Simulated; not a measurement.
Cost and result for the atomization energy of `[CH3][SnH]([F])[SiH3]` (11 atoms, 10 bonds).

Cartesian coordinates in Å:
```
C -0.534 -1.080 1.590
Sn -0.784 0.302 -0.013
F -1.934 -0.649 -1.251
Si 1.307 0.852 -1.396
H 0.056 -0.631 2.390
H -1.515 -1.354 1.978
H -0.027 -1.974 1.227
H -1.725 1.657 0.447
H 2.268 1.612 -0.552
H 1.951 -0.409 -1.845
H 0.936 1.674 -2.575
```

Total charge 0; spin multiplicity 1. Correlated methods include outer-core shells of Sn, which these sets cover unevenly. Sn takes the def2 core potential. Geometry: relaxed with PBE0-D4/def2-TZVP. Program: an electronic-structure code. All runs use 4 threads of an AMD EPYC 7B13 on a shared host. Times are those of one run each, without the atoms' runs, and a repeat can differ threefold. Electronic energies, without spin–orbit coupling; frozen cores. CCSD(T)/CBS adds CCSD(T) − MP2 in def2-TZVPP to the MP2 limit, and its time is that of the two runs behind it. T1 = 0.013. With those shells the extrapolation isn't a true limit. HSE06 is the plane-wave form, built on full-range PBE exchange.

CCSD(T)/CBS is a level of theory with its own doubt, some kJ/mol a heavy atom from the limit and from the frozen cores, so smaller differences don't rank the functionals.

```tsv
level	functions	wall time	atomization (kcal/mol)	difference from CCSD(T)/CBS	per bond
LDA (SPW92)/def2-TZVPP	252	1.3 s	919.6	93.3	9.3
revPBE-D4/def2-TZVPP	252	1.8 s	803.3	-23.0	-2.3
PBE0-D4/def2-TZVPP	252	3.1 s	811.5	-14.8	-1.5
HSE06-D4/def2-TZVPP	252	3.1 s	811.6	-14.7	-1.5
CAM-B3LYP-D4/def2-TZVPP	252	3.3 s	822.6	-3.7	-0.4
B2PLYP/def2-TZVPP	252	5.5 s	808.1	-18.2	-1.8
PBE-QIDH/def2-TZVPP	252	5.5 s	809.1	-17.2	-1.7
ωB97X-V/def2-TZVPP	252	6.5 s	826.3	0.0	0.0
CCSD(T)/def2-SVP	107	6.5 s	767.8	-58.5	-5.8
ωB97M-V/def2-TZVPP (with forces)	252	9.5 s	819.3	-7.0	-0.7
MP2/def2-QZVPP	476	16 s	814.9	-11.4	-1.1
CCSD(T)/def2-TZVPP	252	2.6 min	803.5	-22.8	-2.3
CCSD(T)/CBS(def2)	–	2.9 min	826.3	0.0	0.0
```

From PBE to PBE0 (25 % exact exchange), in def2-TZVPP and without D4, the atomization energy moves by −7.8 kcal/mol: exact exchange takes away binding that semilocal exchange gives to molecules. In def2-TZVPP, CCSD(T) changes the Hartree–Fock value by +194.5 kcal/mol (the triples alone add +9.5 kcal/mol) and MP2 changes it by +192.1 kcal/mol; breaking electron pairs costs correlation energy, which Hartree–Fock lacks. At CCSD(T), def2-SVP lies −58.4 kcal/mol from the extrapolated value and def2-TZVPP −22.8 kcal/mol: correlation converges slowly with the basis, and small sets miss more of it in the bonded molecule than in its fragments.

Spin–orbit coupling would lower the free Sn atoms strongly, and the atomization energy with them, by more than many differences here. For some Ge, Se and Sn compounds the MP2-based and the directly extrapolated limit differ by 10 to 25 kJ/mol.
